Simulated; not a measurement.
Values are calculated unless marked as measured or tabulated.
Q: Coulomb parameter of the 5f shell of the fermium ion Fm2+ in the model configuration [Rn] 5f10.5 6d1.5, as a second difference U = [E(n + 0.5) + E(n - 0.5) - 2 E(n)] / (0.5)^2 with all orbitals relaxed. "Bare": the charge of the atom changes with n. "Screened": the 6d shell takes up the change at fixed total charge, which measures U(5f,5f) + U(6d,6d) - 2 U(5f,6d). Level of theory: scalar-relativistic Kohn-Sham, PBEsol, spin-unpolarised, spherical densities, finite nucleus; Fermi nuclear charge, rms radius 5.89 fm (estimated from 0.836 A^(1/3) + 0.57 fm) (a radial shooting solver on a logarithmic mesh with Libxc functionals). Estimate both.

A: U(bare) = 14.684 eV, U(screened by 6d) = 3.239 eV, against the Slater integral F0(5f,5f) = 23.544 eV with frozen orbitals.

Time and hardware: 5 timed runs behind this took 0.2 s of wall time each, on one thread (processor not recorded).
